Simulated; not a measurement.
`C[N]([GeH3])[SiH2]F` and `CN[SiH2]F` differ in one atom or group.

PBE0-D4/def2-TZVP geometries, multiplicity 1. Each molecule was computed in one conformer, which needn't be the lowest.

Scalar relativity is left out up to krypton.

```json
{"property": "HOMO energy (ωB97M-V/def2-TZVPP) / eV", "`C[N]([GeH3])[SiH2]F`": "-9.64"}
{"property": "HOMO energy (PBE/def2-TZVPP) / eV", "`C[N]([GeH3])[SiH2]F`": "-6.02"}
{"property": "HOMO–LUMO gap (PBE0/def2-TZVPP) / eV", "`C[N]([GeH3])[SiH2]F`": "7.59"}
{"property": "LUMO energy (PBE0/def2-TZVPP) / eV", "`C[N]([GeH3])[SiH2]F`": "0.25"}
{"property": "size of the dipole moment (ωB97M-V/def2-TZVPP) / D", "`C[N]([GeH3])[SiH2]F`": "1.95"}
{"property": "HOMO energy (B3LYP/def2-TZVPP) / eV", "`C[N]([GeH3])[SiH2]F`": "-7.11"}
```

Task: Give the same properties after the change, and the shifts. (Best estimate.)

Result: The calculation gave: 
| property | `CN[SiH2]F` | shift |
| --- | --- | --- |
| HOMO energy (ωB97M-V/def2-TZVPP) / eV | -9.73 | -0.09 |
| HOMO energy (PBE/def2-TZVPP) / eV | -5.97 | 0.05 |
| HOMO–LUMO gap (PBE0/def2-TZVPP) / eV | 8.07 | 0.48 |
| LUMO energy (PBE0/def2-TZVPP) / eV | 0.71 | 0.46 |
| size of the dipole moment (ωB97M-V/def2-TZVPP) / D | 2.11 | 0.16 |
| HOMO energy (B3LYP/def2-TZVPP) / eV | -7.13 | -0.02 |

The zero-point energy changes by -35.0 kJ/mol with -9 modes. Dipoles are sizes alone; their direction can turn.

B3LYP here is the variant with VWN-RPA as its local correlation; programs differ in this.

Positive LUMOs are unbound, so they and the gaps depend on the basis.

Wall-clock times of runs on species here (10 to 13 atoms): PBE0-D4/def2-TZVPP single point (2 runs), 3.2 to 11 s each on 2 threads, plus one NVIDIA H100 GPU for one of the runs; PBE0-D4/def2-TZVP vibrational analysis (2 runs), 2 to 3.2 min each on 2 threads, plus one NVIDIA H100 GPU for one of the runs. The processor was AMD EPYC 7R13 (where recorded). Some hosts and some GPUs were shared, so the times are rough. The program was a development build.
